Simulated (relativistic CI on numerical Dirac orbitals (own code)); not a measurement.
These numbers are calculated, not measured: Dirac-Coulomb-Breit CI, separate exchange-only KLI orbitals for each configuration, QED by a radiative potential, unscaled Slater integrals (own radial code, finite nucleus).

The strongest absorption lines from the ground level of an ion, among the configurations computed and to levels below about 7710 eV (vacuum wavelength in Å, gf): 1.6694 (0.075), 2.1792 (0.00024), 4.9514 (1.7), 5.1378 (0.1).

Question: Which ion is it?
A. Bk⁸³⁺
B. Db⁸⁹⁺
C. Db⁹¹⁺
D. Ac⁷⁵⁺

Answer: C. Db⁹¹⁺ has 14 electrons and the ground level 3s2.3p2 3P_0; the strongest line goes to 3s2.3p.3d 3D°_1. The pattern of lines fixes the number of electrons, and along that sequence the line energies rise steadily with the charge (about as its square where n changes within one kind of shell, about linearly where n is kept but much faster in heavy ions where fine structure, which grows about as Z⁴, sets the gap, and irregularly where shells cross), which fixes Z. Configurations outside the model, such as inner-shell arrays, can give stronger lines. At this charge energies of transitions that change n are usually good to better than 1 %, and those within a shell (Δn = 0) to a few per cent.

LS names give the leading component of a level, which can be under half, so a name can repeat, a term be missing and a line seem to break the LS rules.

The calculation behind this took 0.48 s of wall time on one thread (processor not recorded).
